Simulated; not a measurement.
Exchange energies: the exact (Fock) value of the Kohn-Sham orbitals and density-functional approximations, in hartree. Species: Ga21+ [Ne]; Sb4+ [Kr] 4d10 5s1; No [Rn] 5f14 7s2; Cu [Ar] 3d10 4s1. Calculated with a radial shooting solver on a logarithmic mesh with Libxc functionals: non-relativistic Kohn-Sham, exchange-only LDA, spin-polarised, spherical densities, point nucleus. Every spin shell is full or empty, so the densities are truly spherical. Functionals are evaluated on that one density, not self-consistently.

\begin{tabular}{lrrrr}
functional & Ga21+ & Sb4+ & No & Cu \\ \hline
exact & -48.9183 & -162.541 & -511.504 & -65.4144 \\
LDA & -44.893 & -154.66 & -494.37 & -61.758 \\
B88 & -48.757 & -162.56 & -512.02 & -65.795 \\
PW86 & -48.880 & -162.18 & -509.35 & -65.875 \\
SOGGA & -47.028 & -158.83 & -503.41 & -63.938 \\
B86b & -48.743 & -162.50 & -511.64 & -65.812 \\
TPSS & -48.864 & -162.05 & -509.24 & -65.736 \\
SCAN & -49.045 & -162.80 & -511.64 & -65.814 \\
r2SCAN & -48.905 & -162.36 & -510.46 & -65.648 \\
TASK & -47.840 & -158.96 & -503.18 & -63.857 \\
MVS & -48.774 & -162.65 & -511.78 & -65.631 \\
\end{tabular}

Run times: 4 timed runs behind this took 0.13 to 0.5 s of wall time each, on one thread (processor not recorded).
